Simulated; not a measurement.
Reactions of C₂H₆Al₂ (`C[CH]1[AlH][AlH]1`).

Calculated with an electronic-structure code (gas phase, PBE0-D4/def2-TZVP geometries, no zero-point term in ΔE). CCSD(T)/CBS is the MP2 limit (def2-TZVPP, def2-QZVPP) plus CCSD(T) − MP2 in def2-TZVPP, frozen cores. This one scheme is used for every species, atoms too. Open shells (•) are unrestricted, without spin–orbit coupling. Spin–orbit coupling would lower the free atoms: a little for Al, C. Bonds to Ge, Se are less sure, by a few kJ/mol each and by 10 to 20 or more in all where they break to atoms, as the def2 sets lack core-valence functions. Scalar relativity is left out up to krypton. One conformer a species, not always the lowest.

Order these by ΔE at CCSD(T)/CBS, lowest first. (Best estimate.)
A. `C[CH]1[AlH][AlH]1` + H₂ → `[CH2]1[AlH][AlH]1` + CH₄
B. `C[CH]1[AlH][AlH]1` → 2 Al• + 2 C• + 6 H•
C. `C[CH]1[AlH][AlH]1` → `[CH2]1[AlH][AlH]1` + `[CH2]` (triplet)
D. `C[CH]1[AlH][AlH]1` + `CB[SiH2]S` → `CB[SiH2]SC` + `[CH2]1[AlH][AlH]1`
E. `C[CH]1[AlH][AlH]1` + `[CH3][GeH]([OH])[SeH]` → `C[O][GeH]([CH3])[SeH]` + `[CH2]1[AlH][AlH]1`

A (-19.2 kcal/mol), D (-0.1 kcal/mol), E (+10.8 kcal/mol), C (+101.1 kcal/mol), B (+758.5 kcal/mol).

Largest T1 diagnostic: 0.018, for Al•.

Wall-clock times of runs on species here: PBE0-D4/def2-TZVP vibrational analysis (7 runs), 0.15 s to 4.3 min each. They ran on 2 to 4 threads of various AMD EPYC, Arm Neoverse and Intel Xeon processors (where recorded). Some shared hosts; development build.
